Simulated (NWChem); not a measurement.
```
              SMILES         formula  geometry optimised at
-  -----------------  --------------  ---------------------
A  [F][MoH3]([F])[F]          MoH3F3          PBE0/def2-SVP
B       ClC(Br)(Cl)F         CBrCl2F          PBE0/def2-SVP
C    [F][Bi]([F])[F]            BiF3    PBE-D3(BJ)/def2-SVP
D        [Cl][Pb][F]  PbClF, singlet          PBE0/def2-SVP
```

Task: Rank by dipole moment, lowest first, as NWChem gives it at M05-2X/def2-SVP; def2 core potentials past Kr.

Result: A (0.02 D), B (0.43 D), D (4.91 D), C (5.53 D)
